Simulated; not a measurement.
Born–Oppenheimer molecular dynamics of BrGeH3O (6 atoms, charge 0, multiplicity 1). It starts at the highest image of a converged band. Of that band: The profile has 2 maxima (images 1, 4) with wells between them (image 2): this band takes more than one step, which may be the mechanism or a detour left from its start path. Neighbouring images differ by up to 1.7 eV, so the band resolves the path poorly. A vibrational analysis at the climbing image gives one clearly imaginary mode, 1469i cm⁻¹: a first-order saddle point.

Computed with RKS PBE0-D4/def2-mTZVP.

```yaml
ensemble: NVE (velocity Verlet)
time_step: 0.5 fs
steps_asked: 200
starting_velocities_drawn_for: 100 K
seed: 7150
```

First frame:

```xyz
6
Properties=species:S:1:pos:R:3
O -0.171 -1.281 0.060
Ge 0.628 0.545 0.091
Br -1.171 1.945 -0.390
H -1.127 -1.213 0.210
H 1.475 0.579 -1.207
H 0.408 -0.638 1.190
```

(1) How far do the bonds stretch over the last three quarters of this one trajectory? (Pairs bonded in most of those frames.)

Results:

(1) 
| bond | mean (Å) | spread (Å) | shortest | longest |
| --- | --- | --- | --- | --- |
| O1–Ge2 | 1.814 | 0.166 | 1.59 | 2.07 |
| O1–H4 | 0.967 | 0.004 | 0.96 | 0.98 |
| Ge2–Br3 | 2.328 | 0.023 | 2.30 | 2.37 |
| Ge2–H5 | 1.576 | 0.053 | 1.48 | 1.69 |
| Ge2–H6 | 1.584 | 0.095 | 1.42 | 1.80 |

Mean temperature of the second half: 2295 K. The conserved energy stayed within 0.44 meV per atom of its start (net change -0.44 meV per atom), so the integration is sound. The kinetic energy rose, since the run started high on the potential surface and went downhill. A run of 0.1 ps of so small a system gives no equilibrium averages. The orbitals stay closed-shell, which can raise the energy where a bond breaks towards radicals; this wasn't checked here.

The run took 10 min on 2 threads of Intel(R) Xeon(R) Platinum 8175M CPU @ 2.50GHz (Skylake/Cascade Lake), on a shared host, peak memory 0.27 GiB.
